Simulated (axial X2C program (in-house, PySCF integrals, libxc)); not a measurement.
**Worked dissociation energy of RgC⁺: HF, scalar-relativistic**

All values were computed with an in-house all-electron X2C program for linear molecules (integrals from PySCF). Spin-free means the one-electron spin-free X2C Hamiltonian. Basis: Rg dyall-cv3z [14s16p12d8f4g], C dyall-v3z [7s6p2d1f] (cores contracted in-house); Gaussian nuclei, density fitting, unrestricted open shells. Masses: Rg 282 u (mass number), C 12.000 u.

Molecular state: M_S = 0, Λ = 0 (closed shell).

```
E(Rg+) (2M_S = 2, M_L = 2) : -45876.593963 hartree
E(C) (2M_S = 2, M_L = 0)   : -37.708581 hartree
E(RgC⁺) at Re              : -45914.425080 hartree
ωe                         : 1088.3 cm⁻¹
ωexe                       : 4.33 cm⁻¹
```

Work out De and D0.

De = -45876.593963 + (-37.708581) − (-45914.425080) = 0.12254 hartree = 3.334 eV. The zero-point energy is ωe/2 − ωexe/4 = 543 cm⁻¹ = 0.067 eV, so D0 = 3.267 eV.

Occupations by symmetry block were frozen at the best pattern of an incomplete PBE0 search. Closed shells are restricted here (equal orbitals for both partners); the stretched side of such a curve lies too high. Dissociation energies refer to the lowest single-determinant-based atoms at the same level and basis. Spin–orbit coupling changes these values markedly for this molecule (Re by over 0.02 Å or De by over 0.25 eV), so the spin-free numbers are a model.

Hartree–Fock lacks correlation and underbinds, often by eV.

Each atomic determinant is the lowest at this level and need not be a pure term. Totals compare only within one Hamiltonian and basis.

The run behind this (2 atoms in its input) took 4.2 s on one thread of Arm Neoverse V1. The host was shared with other jobs, which can slow a run.
